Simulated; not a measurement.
Species: Lr LXXXV. Configuration: [Ar] 3d1. All-electron calculation, scalar-relativistic Kohn-Sham, PBE, spin-polarised, spherical densities, finite nucleus; open shells are filled with parallel spins first (spin-orbit coupling, left out, can overturn this in heavy ions); Fermi nuclear charge, rms radius 5.95 fm (estimated from 0.836 A^(1/3) + 0.57 fm). Program: a radial shooting solver on a logarithmic mesh with Libxc functionals. Some entries of the table are withheld. Estimate them.

orbital  occ.  eigenvalue (hartree)  <r^2> (bohr^2)
1s up       1             -5936.946       0.0001868
1s down     1             -5936.943       0.0001868
2s up       1             -1385.663        0.002712
2s down     1             -1385.382        0.002711
2p up       3             -1156.060        0.002589
2p down     3             -1155.801        0.002588
3s up       1             -538.7167         0.01607
3s down     1             -538.3060         0.01608
3p up       3             -473.8516             (1)
3p down     3             -473.4672             (2)
3d up       1             -434.6793         0.01416
3d down     0             -434.1917         0.01417

Answer. 
(1) 3p up <r^2> (bohr^2): 0.01754
(2) 3p down <r^2> (bohr^2): 0.01756

The calculation behind this took 0.14 s on one thread (processor not recorded).
